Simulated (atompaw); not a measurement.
**Ta PAW (atompaw): all-electron and pseudo phase curves**

- Element: tantalum (Ta)
- Generator: atompaw 4.2.0.5
- Type: PAW
- Functional: PBE
- Relativity: scalar-relativistic
- Frozen core: [Kr] 4d10
- Valence charge: 27
- Reference configuration: 4f14 5s2 5p6 5d3 6s2 6p0
- Partial waves: 5s (bound): rc 1.70 bohr; 6s (bound): rc 2.00 bohr; 5p (bound): rc 1.55 bohr; 6p (bound, empty): rc 1.90 bohr; 5d (bound): rc 1.65 bohr; 5d channel at 3.1 Ry: rc 2.00 bohr; 4f (bound): rc 0.70 bohr; 4f channel at -0.6 Ry: rc 0.70 bohr
- Local potential: bessel scheme, radius 1.65 bohr
- Core correction: smooth core density matched at 1.15 bohr
- Augmentation charge: sinc compensation charge, radius 1.60 bohr; PAW radius 2.00 bohr; waves and projectors: custom rrkj vanderbiltortho

The phase is arctan(r·u′/u) with u = r·R(r), unwrapped; energies in Ry, scanned from -7 to 5 Ry. A pole is an energy at which the radial function vanishes at the test radius. The pseudo phase is shifted by a multiple of π to meet the all-electron one at the reference energy, and phase errors are pseudo minus all-electron; the curves can meet again beyond the range given. Levels narrower than the energy grid can be missing from the lists of poles.

Question: For each channel, where are the poles, and over which energies does the pseudopotential scatter like the atom?

Answer:

| channel | radius (bohr) | reference energy (Ry) | poles, all-electron | poles, pseudo | unbroken range about the reference energy with phases within 0.05 rad | phase error 1 Ry above the reference energy (rad) |
| --- | --- | --- | --- | --- | --- | --- |
| s | 2.00 | -0.40 | -5.04 | -5.04, 4.87 | below 1.1 | -0.011 |
| p | 2.00 | -0.10 | -2.14 | -2.14 | the whole range | +0.000 |
| d | 2.00 | -0.26 | 1.93 | 1.93 | the whole range | +0.000 |
| f | 2.00 | -1.82 | -1.76 | -1.76 | the whole range | +0.000 |

Phases in the d channel:

| E (Ry) | all-electron | pseudo |
| --- | --- | --- |
| -7.00 | 1.371 | 1.371 |
| -6.76 | 1.367 | 1.367 |
| -6.52 | 1.363 | 1.363 |
| -6.28 | 1.358 | 1.358 |
| -6.04 | 1.353 | 1.353 |
| -5.80 | 1.348 | 1.348 |
| -5.56 | 1.342 | 1.342 |
| -5.32 | 1.336 | 1.336 |
| -5.08 | 1.329 | 1.329 |
| -4.84 | 1.321 | 1.322 |
| -4.60 | 1.313 | 1.314 |
| -4.36 | 1.304 | 1.305 |
| -4.12 | 1.294 | 1.295 |
| -3.88 | 1.283 | 1.284 |
| -3.64 | 1.270 | 1.271 |
| -3.40 | 1.256 | 1.256 |
| -3.16 | 1.239 | 1.240 |
| -2.92 | 1.220 | 1.220 |
| -2.68 | 1.196 | 1.196 |
| -2.44 | 1.168 | 1.168 |
| -2.20 | 1.133 | 1.133 |
| -1.96 | 1.088 | 1.089 |
| -1.72 | 1.029 | 1.030 |
| -1.48 | 0.949 | 0.949 |
| -1.24 | 0.833 | 0.833 |
| -1.00 | 0.656 | 0.656 |
| -0.76 | 0.379 | 0.379 |
| -0.52 | -0.029 | -0.029 |
| -0.28 | -0.485 | -0.486 |
| -0.04 | -0.844 | -0.844 |
| 0.20 | -1.077 | -1.077 |
| 0.44 | -1.227 | -1.227 |
| 0.68 | -1.329 | -1.329 |
| 0.92 | -1.402 | -1.402 |
| 1.16 | -1.456 | -1.456 |
| 1.40 | -1.500 | -1.500 |
| 1.64 | -1.535 | -1.535 |
| 1.88 | -1.565 | -1.565 |
| 2.12 | -1.591 | -1.591 |
| 2.36 | -1.614 | -1.614 |
| 2.60 | -1.635 | -1.635 |
| 2.84 | -1.655 | -1.655 |
| 3.08 | -1.675 | -1.675 |
| 3.32 | -1.694 | -1.694 |
| 3.56 | -1.712 | -1.712 |
| 3.80 | -1.732 | -1.732 |
| 4.04 | -1.752 | -1.752 |
| 4.28 | -1.773 | -1.773 |
| 4.52 | -1.796 | -1.796 |
| 4.76 | -1.822 | -1.821 |
| 5.00 | -1.851 | -1.850 |

The atompaw run behind this took 17 s on one thread (processor not recorded).
